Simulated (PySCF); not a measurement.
PySCF input:

```python
from pyscf import gto, scf, dft

mol = gto.M(
    atom='''
    Mg   -0.00000000   -0.00000000   -0.75643864
    O     0.00000000    0.00000000    1.13465797
    ''',
    basis='def2-tzvpd',
    charge=-1,
    spin=1,
    symmetry='C2v',
    verbose=4,
)

mf = dft.UKS(mol, xc='m062x').density_fit(auxbasis='def2-universal-jkfit')
mf.grids.level = 4
mf.conv_tol = 1e-9
mf.max_cycle = 100
mf.max_memory = 1500
mf.kernel()
if not mf.converged:
    mf = mf.newton()
    mf.kernel(mf.make_rdm1())
mf.analyze()
```

Question: Which total energy does the run end on?

Answer: -275.25353 Eh (M06-2X/def2-TZVPD).

This state (charge -1, doublet) is run at the relaxed geometry of the species with charge 0 and multiplicity 3.
